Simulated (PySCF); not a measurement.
Method: B3LYP-D3(BJ)/def2-TZVP (PySCF). All species are isolated molecules in the gas phase. 

Reference species (SMILES): `C(=O)[O+]` (charge +1, multiplicity 3).

* **highest occupied spin orbital**: -18.72 eV

Changed species: `B[S+]` (S, X = boryl, multiplicity 3; the reference has O, X = formyl, multiplicity 3).

Task: Predict the effect on the highest occupied spin orbital.

Result: the highest occupied spin orbital increases by 2.73 eV, to -15.99 eV.
